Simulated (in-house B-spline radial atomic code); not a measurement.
## Two electrons outside the [Xe] 4f14 core: Sg36+

Computed with a B-spline radial code for spherical atoms: configuration interaction (CI) of the two valence electrons in the field of the frozen Dirac-Fock core, alone and with many-body perturbation theory for the core (screened one- and two-electron correlation potentials), Breit and QED terms; no-pair Dirac Hamiltonian, finite nucleus. Labels give the configuration (outer n counted up each series) and the leading LS term, or the jj pair where no LS term holds 70 %.

The configuration is carried over from the isoelectronic series.

Command:
```bash
python run_mb.py task.json out
```
Settings (nuclear radius in fm, box in bohr, cutoff in hartree):
```
basis_form          3
Z                   106
core_configuration  [Xe] 4f14
rms_radius          5.96664
mass_number         269
speed_of_light      137.036
box_radius          2.368
lmax                6
intervals           56
virtual_cutoff      22472.0
```

Cost of the run: 92 s on 1 thread of AMD EPYC 7R43 64-Core Processor (shared host).

Excitation energies (eV):

| level | purity of the LS term | CI alone | CI + MBPT + Breit + QED |
| --- | --- | --- | --- |
| 5d2 3F2 | 0.718 | 0 | 0 |
| 5d2 (3/2,3/2)0 | 0.678 (3P) | ? | ? |
| 5d2 3F3 | 0.998 | ? | ? |
| 5d2 (3/2,5/2)2 | 0.499 (3P) | 31.189 | 31.063 |
| 5d2 3P1 | 0.998 | 32.264 | 32.09 |
| 5d2 1G4 | 0.73 | 32.621 | 32.299 |
| 5d2 3F4 | 0.732 | 58.979 | 58.756 |
| 5d2 (5/2,5/2)2 | 0.475 (1D) | 61.127 | 60.989 |
| 5d2 (5/2,5/2)0 | 0.677 (1S) | 67.661 | 67.796 |

(1) Where does 5d2 (3/2,3/2)0 lie?

(2) Where does 5d2 3F3 lie?

(3) What is the first ionisation energy?

Results:

(1) 6.497 eV in CI alone and 6.4981 eV with all corrections.

(2) 28.26 eV in CI alone and 28.196 eV with all corrections.

(3) 1225.4 eV to the 5d3/2 state of the next ion (1223.1 eV from CI alone). NIST lists 1223 ± 5 eV (tabulated theory).
